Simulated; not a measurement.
The numbers below are computed, except where a source is named.
Species: Se II. Configuration: [Ar] 3d10 4s2 4p3.

Level of theory: Dirac Kohn-Sham, LDA (Slater exchange, Perdew-Wang correlation), spin-unpolarised, spherical densities, finite nucleus; open shells are shared between the two j in proportion to 2j + 1; Fermi nuclear charge, rms radius 4.14 fm (a radial shooting solver on a logarithmic mesh with Libxc functionals).

Energy parts (eV):
part                       energy
total                  -66028.823
kinetic                 67587.245
electron-nucleus      -159181.780
Hartree                 27861.618
exchange-correlation    -2295.906

Orbitals (lengths in bohr, moments of r in powers of bohr; r(max) is where P^2 peaks; r(90%) holds 90 % of the orbital's charge):
| orbital | occ. | eigenvalue (eV) | r(90%) | <r^2> | <1/r> | r(max) | small-component weight |
|---|---|---|---|---|---|---|---|
| 1s1/2 | 2 | -12489.97 | 0.0789 | 0.002623 | 34.51 | 0.02884 | 1.51e-02 |
| 2s1/2 | 2 | -1614.526 | 0.303 | 0.04535 | 7.672 | 0.1648 | 2.97e-03 |
| 2p1/2 | 2 | -1450.948 | 0.276 | 0.03492 | 7.646 | 0.1296 | 2.97e-03 |
| 2p3/2 | 4 | -1409.270 | 0.281 | 0.03638 | 7.409 | 0.1327 | 2.90e-03 |
| 3s1/2 | 2 | -223.1026 | 0.858 | 0.3811 | 2.497 | 0.5029 | 7.05e-04 |
| 3p1/2 | 2 | -167.1445 | 0.894 | 0.3993 | 2.379 | 0.4947 | 6.55e-04 |
| 3p3/2 | 4 | -161.2587 | 0.910 | 0.4140 | 2.321 | 0.5034 | 6.37e-04 |
| 3d3/2 | 4 | -64.4020 | 1.04 | 0.4932 | 2.042 | 0.4495 | 5.14e-04 |
| 3d5/2 | 6 | -63.5044 | 1.05 | 0.5000 | 2.027 | 0.4523 | 5.09e-04 |
| 4s1/2 | 2 | -27.0732 | 2.59 | 3.460 | 0.7634 | 1.487 | 1.04e-04 |
| 4p1/2 | 1 | -15.8905 | 3.17 | 5.057 | 0.6289 | 1.721 | 7.27e-05 |
| 4p3/2 | 2 | -15.4344 | 3.23 | 5.241 | 0.6162 | 1.753 | 7.03e-05 |

The highest occupied level is 4p3/2 at -15.434 eV. Summed over all electrons, <r^2> = 30.96 bohr^2, which gives a Langevin (diamagnetic) susceptibility term of -24.5 x 10^-6 cm^3/mol. For comparison, the ionisation energy in NIST's Atomic Spectra Database is 21.20 eV (measured). In exact Kohn-Sham theory the highest level is minus the ionisation energy, but local and semilocal functionals leave it too shallow, through self-interaction and a potential that decays too fast; potentials with the right tail come closer. The density falls to 0.001 e/bohr^3 at r = 3.90 bohr.

Beside tabulated values, note that spin-unpolarised runs miss the spin-polarisation part of the exchange energy of open shells.

Cost: the calculation behind this took 0.09 s (wall time) on one thread (processor not recorded).
